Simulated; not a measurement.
Tuning the range parameter of LC-ωPBE so that −HOMO meets the ionisation energy; basis def2-SVP. System: cis-NiCl2(SeMe2)2 (C4H12Cl2NiSe2). The state is a singlet with charge 0. Geometry: PBE-D4/def2-SVP. The ionised state is a doublet.

Geometry of the singlet:

```
atom   x (Å)   y (Å)   z (Å)
 Ni1   0.357   0.616  -0.411
 Cl2   2.276   1.664  -0.275
 Cl3  -0.216   1.888  -2.100
 Se4  -1.684  -0.478  -0.504
  C5  -1.884  -0.949  -2.398
  C6  -2.972   1.002  -0.499
  H7  -1.579  -0.058  -2.981
  H8  -2.933  -1.248  -2.581
  H9  -1.203  -1.797  -2.592
 H10  -2.601   1.750  -1.227
 H11  -3.974   0.606  -0.755
 H12  -2.976   1.422   0.524
Se13   0.955  -0.777   1.343
 C14   1.598   0.454   2.728
 C15   2.718  -1.440   0.791
 H16   2.242   1.198   2.219
 H17   2.135  -0.128   3.501
 H18   0.707   0.941   3.165
 H19   3.290  -0.562   0.433
 H20   3.195  -1.947   1.651
 H21   2.548  -2.158  -0.032
```

The restricted singlet is unstable towards broken spin symmetry in Hartree–Fock (as tested in another run); at LC-ωPBE (ω = 0.10 bohr⁻¹)/def2-SVP, LC-ωPBE (ω = 0.15 bohr⁻¹)/def2-SVP, LC-ωPBE (ω = 0.20 bohr⁻¹)/def2-SVP, LC-ωPBE (ω = 0.30 bohr⁻¹)/def2-SVP this wasn't settled. At PBE0-D4/def2-TZVP a triplet of charge 0 lies 0.82 eV below the restricted singlet, each at its own geometry.

```
ω (1/bohr)  HOMO (eV)  LUMO (eV)  vertical IE (eV)  HOMO + IE (eV)
       0.1      -5.96      -1.69              7.30            1.34
      0.15      -6.64      -1.22              7.40            0.76
       0.2      -7.27      -0.85              7.54            0.28
```

(1) Estimate the row for 0.3 bohr⁻¹.

(2) Where does the tuning condition hold?

Results:

(1) 
```csv
ω (1/bohr),HOMO (eV),LUMO (eV),vertical IE (eV),HOMO + IE (eV)
0.3,-8.33,-0.33,7.87,-0.46
```

(2) Near ω = 0.24 bohr⁻¹, by linear interpolation.

Timing: 8 timed runs behind this (inputs of 21 atoms) took 2.7 to 6.5 s of wall time each (median 4.3 s), on one NVIDIA H100 GPU, with 2 threads of AMD EPYC 7R13. Launch command: `dft run in.yaml --threads 2 --pin off --events-out ev --progress --plain --max-ram 22528MiB --backend cuda --devices 0, --max-vram 18GiB`. The hosts and some GPUs were shared, so the times are rough. The program was a development build.
